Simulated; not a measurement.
Li+, configuration 1s1 2s1 (not the ground configuration).

Calculated with a radial shooting solver on a logarithmic mesh with Libxc functionals: non-relativistic Kohn-Sham, Wu-Cohen GGA, spin-polarised, spherical densities, point nucleus; open shells are filled with parallel spins first.

Energy parts (hartree):
part                     energy
total                  -5.08616
kinetic                 5.07451
electron-nucleus      -10.65001
Hartree                 1.61479
exchange-correlation   -1.12545

Orbitals (lengths in bohr, moments of r in powers of bohr; <r^-3> diverges for s and p1/2; r(90%) holds 90 % of the orbital's charge):
\begin{tabular}{lrrrrr}
orbital & occ. & eigenvalue (hartree) & r(90%) & <r^-3> & <r> \\ \hline
1s up & 1 & -3.31230 & 0.909 & - & 0.5096 \\
2s up & 1 & -0.48387 & 3.78 & - & 2.468 \\
2p up & 0 & -0.39657 & 3.77 & 0.4843 & 2.337 \\
\end{tabular}

The highest occupied level is 2s up at -13.167 eV. Summed over all electrons, <r^2> = 7.465 bohr^2, which gives a Langevin (diamagnetic) susceptibility term of -5.91 x 10^-6 cm^3/mol. The density falls to 0.001 e/bohr^3 at r = 3.59 bohr.

Timing: the calculation behind this needed 0.05 s of wall time on one thread (processor not recorded).
